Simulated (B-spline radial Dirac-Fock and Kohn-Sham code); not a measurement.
Relativistic shifts of the levels of Fm⁷⁹⁺

System: the Fm⁷⁹⁺ ion in the configuration [Ar] 3d3.

Both columns are ΔSCF binding energies of the configuration average from an atomic code on a B-spline grid: non-relativistic Hartree-Fock with a point nucleus, and Dirac-Fock with a finite nucleus and the Coulomb interaction alone, averaged over the two j levels with weights 2j+1.

```
shell  Hartree-Fock (eV)  Dirac-Fock (eV)  shift (eV)  shift (%)
   1s           126771.9         149838.3   +23066.37     +18.20
   2s            27754.1          34444.7    +6690.58     +24.11
   2p            27150.6          29612.6    +2462.03      +9.07
   3s            11227.1          13239.2    +2012.06     +17.92
   3p            10956.7          11835.6     +878.90      +8.02
   3d            10569.5          10697.7     +128.23      +1.21
```

Relativity binds 1s, 2s, 2p, 3s, 3p, 3d more strongly, among those listed most of all 2s in relative terms.

Values without a named source are computed, but for edge energies of neutral atoms, which are taken from tables.
